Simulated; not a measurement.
Ac2+, 87 electrons, occupied as [Rn] 7s0.5 7p0.5 (fractional occupations, a model configuration). All-electron calculation, scalar-relativistic Kohn-Sham, RPBE, spin-unpolarised, spherical densities, finite nucleus; Fermi nuclear charge, rms radius 5.6697 fm. Program: a radial shooting solver on a logarithmic mesh with Libxc functionals.

Unscreened Slater integrals over Kohn-Sham orbitals (hartree). Empty in this configuration: 6d.

integral,value
"F0(7p,7p)",0.19216
"F2(7p,7p)",0.10675
"F0(7p,7s)",0.21121
"G1(7p,7s)",0.12221
"F0(7p,6p)",0.23839
"F2(7p,6p)",0.065445
"G0(7p,6p)",0.011742
"G2(7p,6p)",0.016661
"F0(7p,6s)",0.24337
"G1(7p,6s)",0.021448
"F0(7p,6d)",0.22464
"F2(7p,6d)",0.092396
"G1(7p,6d)",0.053307
"G3(7p,6d)",0.041689
"F0(7s,7s)",0.24227
"F0(7s,6p)",0.29186
"G1(7s,6p)",0.031673
"F0(7s,6s)",0.29968
"G0(7s,6s)",0.014546
"F0(7s,6d)",0.26753
"G2(7s,6d)",0.098383
"F0(6p,6p)",0.46500
"F2(6p,6p)",0.25555
"F0(6p,6s)",0.50530
"G1(6p,6s)",0.31850
"F0(6p,6d)",0.36433
"F2(6p,6d)",0.17332
"G1(6p,6d)",0.18459
"G3(6p,6d)",0.11670
"F0(6s,6s)",0.56422
"F0(6s,6d)",0.37942
"G2(6s,6d)",0.090583
"F0(6d,6d)",0.31413
"F2(6d,6d)",0.16822
"F4(6d,6d)",0.11275

Derived for the open shells (J is the average intra-shell exchange parameter used in DFT+U). 7p: J = F2/5 = 0.02135 hartree.

The calculation behind this took 0.17 s of wall time on one thread of Arm Neoverse V2. The host was shared, so the time is rough.
